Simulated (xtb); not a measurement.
C2F2N, doublet, at a GFN2-xTB geometry. Base run: GFN0-xTB (xtb).

xtb was given this input:
```
$ xtb mol.xyz --gfn 0 --uhf 1 --json

# file mol.xyz
5

C      0.00264829    -0.06828774    -0.33519194
C     -0.00792577     0.20437077     1.00315867
F      1.10369101    -0.18963354    -1.05085347
F     -1.08703009    -0.23997814    -1.05790539
N     -0.01689762     0.43571527     2.13871848
```

Variants of this job, named by their change:

```
change         ΔE vs base (mEh)
-------------  ----------------
base                      0.000
file = coord              0.000
acc = 30                  0.000
etemp = 10000           -44.787
```
